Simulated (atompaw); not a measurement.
# Er: PAW (atompaw) pseudisation with PBE, scalar-relativistic reference atom.

atompaw 4.2.0.5 was run on this input:

```
Er 68
GGA-PBE scalarrelativistic loggrid 2001 logderivrange -6 5 276
6 6 5 4 0 0
6 0 1.5
6 1 0
5 2 0
4 3 12
0 0 0
c
c
c
c
v
v
c
c
c
v
v
c
c
v
v
3
2.65 2.35 2.05 1.40
n
n
y
2.75
n
y
0.1
n
modrrkj vanderbiltortho sinc
4 0 troulliermartins
1.80
2.65
2.35
2.20
2.65
2.65
0.75
0.75
PWSCFOUT
UPFDX 0.0125d0 UPFXMIN -7.d0 UPFZMESH 68.d0
END
```

Command:

```bash
atompaw < Er.input > Er.log
```

The program printed (summary file):

```
[... start of the log left out ...]
         rc =    2.6563979142830196
        irc =         1500
   rc_shape =    2.3505048179496919
    rc_vloc =    2.0517539628320245
    rc_core =    1.4022407677819957
   Vloc: Norm-conserving Troullier-Martins with l= 4;e=   0.0000E+00
   Projector type: modified RKKJ projectors + Vanderbilt ortho.
   Sinc^2 compensation charge shape zeroed at   2.3505E+00

 Number of basis functions     8
 No.   n  nodes  l      Energy         Cp coeff         Occ
  1    5    4    0   -0.4044475E+01 -0.8085198E+00  0.2000000E+01
  2    6    5    0   -0.4671653E+00 -0.1443918E+02  0.1500000E+01
  3    5    3    1   -0.2171658E+01  0.1371229E+02  0.6000000E+01
  4    6    4    1   -0.2358082E+00  0.1392774E+03  0.0000000E+00
  5    5    2    2   -0.2670683E+00 -0.5486031E+01  0.0000000E+00
  6  999    3    2    0.2750000E+01 -0.5415089E+00  0.0000000E+00
  7    4    0    3   -0.4608678E+00  0.7140751E-01  0.1200000E+02
  8  999    1    3    0.1000000E+00  0.8504371E-02  0.0000000E+00

 Eigenvalues of overlap operator (in the basis of projectors):
    1       -6.79416096E-03
    2        4.72200502E-01
    3        5.15500583E+00
    4        6.84248754E+00
    5        1.13533309E+01
    6        3.10393292E+01
    7        4.45061649E+01
    8        8.12328141E+02

The overlap operator has at least one negative eigenvalue!
It might be not positive definite...
Program is stopping.
This probably means that your projectors are too similar
or that your PAW basis is incomplete.
Advice: try to change your input parameters (f.i. : reference energies).
```

The run stopped because the overlap operator built from these waves and projectors is not positive definite.

The run took about 27 s on one core of a shared server CPU.
